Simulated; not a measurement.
An input meant for Cu(CO)(CN) (CuC₂NO) (charge 0, singlet).

```yaml
crystal:
  periodic: [false, false, false]
  atoms:
    - {symbol: Cu, position_ang: [-0.001457, 0.014078, 0.020057]}
    - {symbol: C, position_ang: [0.004533, 0.018039, 1.860837]}
    - {symbol: O, position_ang: [0.009970, 0.006347, 2.987546]}
    - {symbol: C, position_ang: [-0.005939, -0.011335, -1.852158]}
    - {symbol: N, position_ang: [-0.007117, -0.027129, -3.016293]}
basis:
  gaussian: {orbitals: aug-cc-pVDZ, fitting: {mean_field: cc-pVTZ-jkfit}}
hamiltonian: {xc: {name: HF}}
correlation: {method: ccsd}
scf: {omitted_lower_state_checks: [starts]}
```

```sh
$ dft run in.yaml --threads 4 --pin off --events-out ev --progress --plain --max-ram 3916MiB
```

It prints (some lines left out):

```
Functional definition: HF
Error: [file] the basis set cc-pVTZ-JKFIT has no functions for Cu
```

The run behind this (5 atoms in its input) lasted 0.1 s of wall time on 4 threads of AMD EPYC 7B13. The host was shared, and the program was a development build.
